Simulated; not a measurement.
Ionisation ladder of samarium, from Sm XLV to Sm LVII. Each ion is in the ground configuration listed by NIST, and IE = E(next ion) - E(this ion). Calculated with a radial shooting solver on a logarithmic mesh with Libxc functionals: non-relativistic Kohn-Sham, TPSS, spin-polarised, spherical densities, point nucleus; open shells are filled with parallel spins first (spin-orbit coupling, left out, can overturn this in heavy ions); meta-GGA in the generalised Kohn-Sham scheme; relativity is left out, which matters for an element this heavy.

| species | configuration | E (hartree) | IE, Delta-SCF (eV) | -e(HOMO) (eV) | HOMO | <r> HOMO (bohr) | IE, NIST (eV) | kind | error (eV) |
|---|---|---|---|---|---|---|---|---|---|
| Sm XLV | [Ar] | -8338.8484 | 3639.2 | 3592.5 | 3p | 0.236 | 3669 | theory | -29.8 |
| Sm XLVI | [Ne] 3s2 3p5 | -8205.1116 | 3731.9 | 3685.7 | 3p down | 0.235 | 3766 | theory | -34.1 |
| Sm XLVII | [Ne] 3s2 3p4 | -8067.9658 | 3823.0 | 3777.9 | 3p down | 0.234 | 3873 | theory | -50.0 |
| Sm XLVIII | [Ne] 3s2 3p3 | -7927.4744 | 3946.9 | 3899.0 | 3p up | 0.232 | 3971 | theory | -24.1 |
| Sm XLIX | [Ne] 3s2 3p2 | -7782.4292 | 4042.2 | 3994.7 | 3p up | 0.231 | 4227 | theory | -184.8 |
| Sm L | [Ne] 3s2 3p1 | -7633.8826 | 4135.6 | 4089.4 | 3p up | 0.230 | 4337 | theory | -201.4 |
| Sm LI | [Ne] 3s2 | -7481.9011 | 4329.5 | 4290.2 | 3s | 0.242 | 4548 | theory | -218.5 |
| Sm LII | [Ne] 3s1 | -7322.7950 | 4429.6 | 4390.1 | 3s up | 0.240 | 4655 | theory | -225.4 |
| Sm LIII | [Ne] | -7160.0090 | 10433.6 | 10305.2 | 2p | 0.0867 | 10494 | theory | -60.4 |
| Sm LIV | [He] 2s2 2p5 | -6776.5801 | 10689.0 | 10561.8 | 2p down | 0.0862 | 10762 | theory | -73.0 |
| Sm LV | [He] 2s2 2p4 | -6383.7683 | 10937.8 | 10815.2 | 2p down | 0.0856 | 11060 | theory | -122.2 |
| Sm LVI | [He] 2s2 2p3 | -5981.8116 | 11285.1 | 11152.4 | 2p up | 0.0849 | 11337 | theory | -51.9 |
| Sm LVII | [He] 2s2 2p2 | -5567.0909 | 11549.0 | 11417.6 | 2p up | 0.0843 | 12264 | theory | -715.0 |

Reference values: NIST Atomic Spectra Database (exp. = measured, semi-emp. = semi-empirical, theory = theoretical value adopted there). The ionisation energy per charge of the ion left behind rises most, in proportion, at Sm LIII ([Ne]), from 85.185 to 196.86 eV. Relativity is left out here, which matters for elements this heavy. Open shells are spherical and high-spin; term and fine-structure splittings are not resolved.

Run times: 14 timed runs behind this took 0.04 to 0.09 s of wall time each (median 0.06 s), on one thread (processor not recorded).
